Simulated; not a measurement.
Reactions of C2H8SiTe, SMILES `CC[SiH2][TeH]`.

Isolated molecules relaxed with PBE0-D4/def2-TZVP; ΔE leaves out vibrations. CCSD(T)/CBS is the MP2 limit (def2-TZVPP, def2-QZVPP) plus CCSD(T) − MP2 in def2-TZVPP, frozen cores. This one scheme is used for every species. Triplets are unrestricted, without spin–orbit coupling. Elements past krypton have def2 core potentials. For Br, Te outer-core shells are correlated without core-valence functions, which leaves a few kJ/mol of doubt a bond. Scalar relativity is left out up to krypton. Each species was taken in one conformer, which may not be the lowest.

(1) Order these by ΔE at CCSD(T)/CBS, lowest first. (Estimate.)
A. `CC[SiH2][TeH]` + HBr → `CC[SiH2]Br` + H₂Te
B. `CC[SiH2][TeH]` + `CCl` → `ClC[SiH2][TeH]` + `CC`
C. `CC[SiH2][TeH]` → `[CH2]` (triplet) + `C[SiH2][TeH]`
D. `CC[SiH2][TeH]` → `[SiH2]` + `CC[TeH]`
E. `CC[SiH2][TeH]` + `CCO` → `CC[SiH2]O` + `CC[TeH]`
F. `CC[SiH2][TeH]` + `BC` → `CB[SiH2]CC` + H₂Te
G. `CC[SiH2][TeH]` + `O[SiH3]` → `CC[SiH2]O[SiH3]` + H₂Te
H. `CC[SiH2][TeH]` + `N[SiH2][AlH2]` → `CC[SiH3]` + `N[SiH2][AlH][TeH]`

Largest T1 diagnostic: 0.014, for `[SiH2]`.

## Answers

(1) E (-74.1 kJ/mol), H (-62.5 kJ/mol), G (-43.3 kJ/mol), A (-32.5 kJ/mol), B (+0.9 kJ/mol), F (+89.6 kJ/mol), D (+328.2 kJ/mol), C (+427.6 kJ/mol).

Wall times of runs on species here: PBE0-D4/def2-TZVP vibrational analysis (15 runs), 0.9 s to 2.1 min each. They ran on 2 to 4 threads of various AMD EPYC and Intel Xeon processors (where recorded). Some shared hosts; development build.
